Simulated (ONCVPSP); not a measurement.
Configuration tests for Cf (ONCV)

```json
{"Element": "Cf", "Generator": "ONCVPSP 4.0.1", "Type": "optimised norm-conserving Vanderbilt (ONCV)", "Functional": "PBE", "Relativity": "scalar-relativistic", "Frozen core": "[Xe] 4f14 5d10", "Valence charge": "20", "Reference configuration": "5f10 6s2 6p6 7s1 7p1", "Partial waves": "6s+7s: rc 2.35 bohr, ncon 4, nbas 8, qcut 5.5 1/bohr, 3 projectors, debl 2.8 Ha; 6p+7p: rc 2.80 bohr, ncon 4, nbas 8, qcut 4.1 1/bohr, 2 projectors; d scattering state at 0.12 Ha: rc 2.60 bohr, ncon 4, nbas 7, qcut 4.2 1/bohr, 2 projectors, debl 3.3 Ha; 5f: rc 1.55 bohr, ncon 5, nbas 10, qcut 10.3 1/bohr, 2 projectors, debl 1 Ha", "Local potential": "polynomial inside 1.40 bohr (lpopt 4, dvloc0 0 Ha)", "Core correction": "Teter function, fcfact 3.25, rcfact 1.25"}
```

In the d channel the program set the typed energies aside and used 0.050, 3.350 Ha.

Energies are relative to the spin-unpolarised reference configuration 5f10 6s2 6p6 7s1 7p1; without spin polarisation the order of configurations can differ from experiment.

```csv
valence configuration,charge,ΔE all-electron (eV),error AE − PS (meV)
5f10 6s2 6p6 7s2 7p0,0,-3.256,+2.7
5f10 6s2 6p6 7s1 7p0,+1,3.338,-2.3
5f10 6s2 6p5 7s2 7p0,+1,25.805,-83
```

Task: What are ΔE and the potential's error for 5f10 6s2 6p6 7s0 7p0?

Result: ΔE = 15.666 eV all-electron; the error (AE − PS) is -9.9 meV.

Levels in the configuration 5f10 6s2 6p5 7s2 7p0:

```tsv
level	all-electron (eV)	pseudo (eV)
5f	-14.715	-14.801
6s	-67.050	-67.064
6p	-34.346	-34.404
7s	-10.765	-10.757
```

Time and hardware: the ONCVPSP run behind this took 13 s (wall time) on one thread (processor not recorded).
